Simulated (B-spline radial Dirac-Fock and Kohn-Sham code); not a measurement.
**Energy-loss ionisation edge P1 (6s) of Th**

System: the Th atom, configuration [Rn] 6d2 7s2. The computed values come from a radial finite-basis atomic code: the first Born approximation with generalised oscillator strengths from a Dirac-Hartree-Slater potential (longitudinal and transverse terms; continuum final states only, so no white lines or fine structure). The edge is taken at 50.02 eV (orbital energy of the model).

Partial cross sections σ(β, Δ) in barn, integrated over a window Δ above the edge and up to the collection semi-angle β, for parallel illumination:

```csv
E₀ (kV),β (mrad),Δ = 25 eV,Δ = 50 eV,Δ = 100 eV,Δ = 200 eV,Δ = 300 eV
60,5,?,?,?,?,?
60,50,32800,48400,61700,68800,70100
80,5,4160,5160,5900,6350,6490
80,50,26000,38600,49800,56800,58500
100,10,8680,10600,11800,12400,12700
100,100,22000,32600,42300,49100,51900
120,5,3900,4820,5490,5920,6050
120,50,19300,28500,37000,42900,44900
120,100,19300,28600,37100,43000,45400
200,5,3890,4790,5410,5800,5930
200,10,8980,11400,12600,13200,13400
300,5,4230,5200,5820,6200,6320
300,10,9210,12200,13800,14400,14500
300,100,11200,16600,21500,24900,26300
```

Task: Give the row for 60 kV and 5 mrad.

Result: 4440 b for 25 eV, 5520 b for 50 eV, 6310 b for 100 eV, 6780 b for 200 eV, 6910 b for 300 eV.
